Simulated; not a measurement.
`CB[SiH]1C[SiH2]1` + HI → `CBI` + `C1[SiH2][SiH2]1`  (cleavage of the B–Si bond)

Gas-phase electronic energies from the program, PBE0-D4/def2-TZVP geometries. CCSD(T)/CBS adds triple-zeta CCSD(T) − MP2 to the extrapolated MP2 energy (def2 sets, frozen cores). DFT in def2-TZVPP. def2 core potentials past Kr. For I outer-core shells are correlated without core-valence functions, which leaves a few kJ/mol of doubt a bond. One conformer a species, not always the lowest.

(1) Is it downhill or uphill in electronic energy at CCSD(T)/CBS, and by how much? (An estimate is asked.)

(2) What do these levels give: r2SCAN-D4, ωB97X-V, CCSD/def2-TZVPP, CCSD(T)/def2-TZVPP, SCS-MP2/def2-QZVPP, HF/CBS(def2)? (Best estimate.)

Largest T1 diagnostic among the species: 0.013.

## Answers

(1) The calculation gave: Downhill: ΔE = -0.48 eV.

(2) Computed: r2SCAN-D4 -0.39, ωB97X-V -0.56, CCSD/def2-TZVPP -0.56, CCSD(T)/def2-TZVPP -0.45, SCS-MP2/def2-QZVPP -0.57, HF/CBS(def2) -1.14 eV.

In def2-TZVPP, CCSD(T) changes the Hartree–Fock value by +0.69 eV (the triples alone add +0.11 eV) and MP2 changes it by +0.69 eV. From PBE to PBE0 (25 % exact exchange), in def2-TZVPP and without D4, ΔE moves by −0.11 eV.

Wall times of runs on species here (2 to 14 atoms): PBE0-D4/def2-TZVPP single point (4 runs), 0.35 to 4.3 s each on 2 to 4 threads; PBE0-D4/def2-TZVP vibrational analysis (3 runs), 3.6 to 73 s each on 2 threads. They ran on AMD EPYC 7B13 or Arm Neoverse V1 (where recorded). Some hosts were shared, so the times are rough. The program was a development build.
